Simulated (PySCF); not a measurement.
Two species compared at the same levels of theory.

First species: Mo(IH)(CO)5, C₈H₄MoN₂O₅ (singlet state).
Geometry (PBE0-D3(BJ)/def2-SVP, Å), atoms numbered from 1 in this order:
```xyz
20
C8H4MoN2O5 angstrom
Mo    -0.004   -0.001   -1.391
C     -0.008    0.001    0.825
N     -0.679   -0.815    1.671
C     -0.443   -0.523    2.998
C      0.418    0.527    2.999
N      0.660    0.817    1.673
H     -1.284   -1.553    1.334
H     -0.894   -1.074    3.817
H      0.867    1.079    3.820
H      1.264    1.556    1.337
C      0.000   -0.005   -3.405
O      0.002   -0.009   -4.554
C      2.036    0.009   -1.374
O      3.183    0.022   -1.365
C     -2.043   -0.004   -1.383
O     -3.190   -0.009   -1.378
C     -0.015    2.037   -1.387
O     -0.018    3.185   -1.383
C      0.005   -2.039   -1.381
O      0.004   -3.186   -1.374
```

Second species: Si(vinyl)2(OiPr)2, C10H20O2Si.
SMILES: `C(=C)[Si](C=C)(OC(C)C)OC(C)C`

Levels: CAM-B3LYP/def2-SVPD for HOMO energy, LUMO energy, HOMO–LUMO gap and static isotropic polarisability; TDDFT CAM-B3LYP/def2-SVPD for lowest singlet excitation; TDA CAM-B3LYP/def2-SVPD for lowest triplet excitation (Tamm–Dancoff). Geometries: PBE0-D3(BJ)/def2-SVP. Each species is one conformer at its optimised geometry, gas phase (atoms past krypton carry core potentials, spin–orbit coupling is left out); the electronic structure was computed with PySCF and density fitting.

```csv
property,column X,column Y
HOMO energy,-7.05 eV,-8.96 eV
LUMO energy,-0.33 eV,0.61 eV
HOMO–LUMO gap,6.72 eV,9.57 eV
lowest singlet excitation,3.49 eV,6.22 eV
lowest triplet excitation (Tamm–Dancoff),3.11 eV,4.20 eV
static isotropic polarisability,177.0 au,151.8 au
```

Problem. Which column belongs to which species?

Solution. Column X is the first species and column Y the second. The first has 20 atoms and 148 electrons, the second 33 and 110.

Problem. How does each property change from the first species to the second?

Solution. HOMO energy -1.91 eV; LUMO energy +0.94 eV; HOMO–LUMO gap +2.85 eV; lowest singlet excitation +2.73 eV; lowest triplet excitation (Tamm–Dancoff) +1.09 eV; static isotropic polarisability -25.2 au.

On the first: No computed singlet falls in the visible range (750 to 380 nm, 1.65 to 3.26 eV); S1 lies 0.23 eV above its blue end. S1 lies 3.23 eV below the HOMO–LUMO gap; its leading configuration is HOMO→LUMO, weight 0.79. Atoms past krypton carry effective core potentials; spin–orbit coupling is left out.

On the second: The principal polarisabilities are 142.0, 155.0 and 158.5 au; their mean is the isotropic value. In wavenumbers S1 is 50200 cm⁻¹ (1 eV = 8065.54 cm⁻¹).

Cost: of two timed runs behind this (TDDFT CAM-B3LYP/def2-SVPD; inputs of 20 to 33 atoms), the shorter took 3.8 min of wall time and the longer 5.3 min, on 2 threads of Intel Xeon Platinum 8175M or Intel Xeon Platinum 8259CL. The hosts were shared with other jobs.
